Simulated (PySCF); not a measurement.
F$_{4}$Ge, triplet, at the geometry of the source list (a higher spin typed on purpose: for a closed-shell molecule this is an excited state); CASSCF(2,4)/6-31G (PySCF).

Starting point, a job that works:

Input for PySCF:
```python
from pyscf import gto, scf, mcscf
import numpy

mol = gto.M(
    atom='''
F     1.28590000   -1.06740000   -0.06150000
Ge    0.00060000   -0.00100000    0.00000000
F     0.57550000    1.57100000   -0.00260000
F    -0.98470000   -0.22700000   -1.33450000
F    -0.87730000   -0.27570000    1.39850000
''',
    basis='6-31g',
    spin=2,
    verbose=4,
)

mf = scf.ROHF(mol)
mf.kernel()
mc = mcscf.CASSCF(mf, 4, 2)
mc.fix_spin_(ss=2.0)
mc.kernel()
occ = numpy.linalg.eigvalsh(mc.fcisolver.make_rdm1(mc.ci, mc.ncas, mc.nelecas))[::-1]
ss = mc.fcisolver.spin_square(mc.ci, mc.ncas, mc.nelecas)[0]
print('natural occupations', occ.round(4), ' <S^2>', round(ss, 4))
```

It converges to -2472.44807 Eh.

Edit:
```diff
 mc.fix_spin_(ss=2.0)
+mc.max_cycle_macro = 1
 mc.kernel()
```

**Question.** What does the program do after this edit?

**Answer.** max_cycle_macro is too small. The program accepts it and gives the same energy as the correct input, -2472.44807 Eh, so here the slip does no harm. That is only because even the correct input stays at its ROHF starting point: the CASSCF energy equals the ROHF energy and the natural occupations are 1, 1, 0, 0, so the two extra active orbitals add practically no correlation. Where the orbitals have to relax, one macro cycle is generally not enough.

Edit:
```diff
 mf.kernel()
-mc = mcscf.CASSCF(mf, 4, 2)
+mc = mcscf.CASSCF(mf, 2, 4)
 mc.fix_spin_(ss=2.0)
```

**Question.** What does the program do after this edit?

**Answer.** The numbers of orbitals and electrons are swapped; PySCF takes orbitals first. The run stops with an error: `AssertionError`.
